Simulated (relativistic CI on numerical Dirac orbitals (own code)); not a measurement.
**Slater and spin-orbit integrals, Th³²⁺**

Computed by Dirac-Coulomb-Breit CI, KLI orbitals optimised for each configuration, QED by a radiative potential, unscaled Slater integrals (own radial code, finite nucleus).

Slater integrals F^k, G^k are unscaled and averaged over j, outside the closed core [Ar] 3d10; ζ comes from projecting the Hamiltonian with its Breit term on Σ l·s of the shell.

- 4s2 4p6 4d10 4f12: F^2(4f,4f) = 301730, F^4(4f,4f) = 196040, F^6(4f,4f) = 143140, ζ(4f) = 23350 cm⁻¹; <r>(4f) = 0.345, <r^2>(4f) = 0.1371 (bohr units).
- 4s2 4p6 4d10 4f11 5s: F^2(4f,4f) = 304300, F^4(4f,4f) = 197820, F^6(4f,4f) = 144480, ζ(4f) = 23786, G^3(4f,5s) = 43441 cm⁻¹; <r>(4f) = 0.3425, <r^2>(4f) = 0.1351, <r>(5s) = 0.616, <r^2>(5s) = 0.423 (bohr units).
- 4s2 4p6 4d9 4f13: ζ(4d) = 128590, F^2(4d,4f) = 279090, F^4(4d,4f) = 181400, G^1(4d,4f) = 299330, G^3(4d,4f) = 201630, G^5(4d,4f) = 146680, ζ(4f) = 23189 cm⁻¹; <r>(4d) = 0.3573, <r^2>(4d) = 0.1464, <r>(4f) = 0.3453, <r^2>(4f) = 0.1374 (bohr units).

Averages of the first 10 configurations, taken without configuration mixing, which lowers the lowest level and can move excited configurations by several eV; other configurations of the list can lie among them:

```csv
Configuration,Parity,States,Average energy above the lowest level (eV)
4s2 4p6 4d10 4f12,even,91,12.0
4s2 4p6 4d10 4f11 5s,odd,728,183.4
4s2 4p6 4d9 4f13,odd,140,364.1
4s2 4p6 4d10 4f10 5s2,even,1001,367.1
4s2 4p6 4d10 4f11 5p,even,2184,295.4
4s2 4p6 4d8 4f14,even,45,718.9
4s2 4p6 4d10 4f10 5s 5p,odd,12012,475.7
4s2 4p5 4d10 4f13,even,84,712.2
4s2 4p6 4d9 4f12 5s,even,1820,533.1
4s2 4p6 4d10 4f11 5f,even,5096,562.8
```

The calculation behind this needed 3.4 s on one thread (processor not recorded).
